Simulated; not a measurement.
Geometry (Å), basis aug-cc-pV(T+d)Z:
```xyz
2

Al     0.00000     0.00000    -1.20443
Cl     0.00000     0.00000     0.92103
```

Output of a run of the program:

```
WARN dft: RAYON_NUM_THREADS=1 ignored (pool sized by the plan → 1); use --threads N
Functional definition: HF
integrals: 0.03 GiB planned
256 factors; integrals over basis functions are off by at most 1.4e0 eV
294 factors; integrals over basis functions are off by at most 7.7e-1 eV
mean field: 0.17 GiB planned
mean field evaluation 1: about -19077.2254 eV, gradient 2.3e1 eV
mean field evaluation 2: about -19079.9455 eV, gradient 1.3e1 eV
mean field evaluation 4: about -19080.8023 eV, gradient 8.7e-1 eV
mean field evaluation 8: about -19078.3890 eV, gradient 5.9e-1 eV
mean field evaluation 16: about -19078.3890 eV, gradient 5.9e-1 eV
mean field -19080.82264745 eV, -701.2072988476 hartree, gradient 1.1e-6 eV, S^2 0.757989; 3 other end points of the search recorded, 0 dependent functions left out
10 core orbitals not correlated
reference -19080.82264745 eV, -701.2072988476 hartree; 5, 4 occupied and 95, 96 virtual orbitals, 294 factors
second order -5.93928970 eV of doubles, -0.00000000 eV of singles
Total energy: -19086.76193715 eV, -701.4255637182 hartree
```

**Question.** Write an input that produces this run.

**Answer.** Several could match; the one computed here: 
```yaml
crystal:
  periodic: [false, false, false]
  atoms:
    - {symbol: Al, position_ang: [-0.00000000, -0.00000000, -1.20443026]}
    - {symbol: Cl, position_ang: [0.00000000, 0.00000000, 0.92103490]}
basis:
  gaussian:
    orbitals: aug-cc-pV_T+d_Z.json
    fitting: {mean_field: def2-universal-jkfit, correlation: aug-cc-pVTZ-RIFIT.json}
total_charge: 1
magnetization: {spin_polarized: true, initial_magnetization: 1}
correlation: {method: mp2, electrons: outside_noble_gas}
``` A basis named .json is the Basis Set Exchange file of that set.

Keys are those of the program.
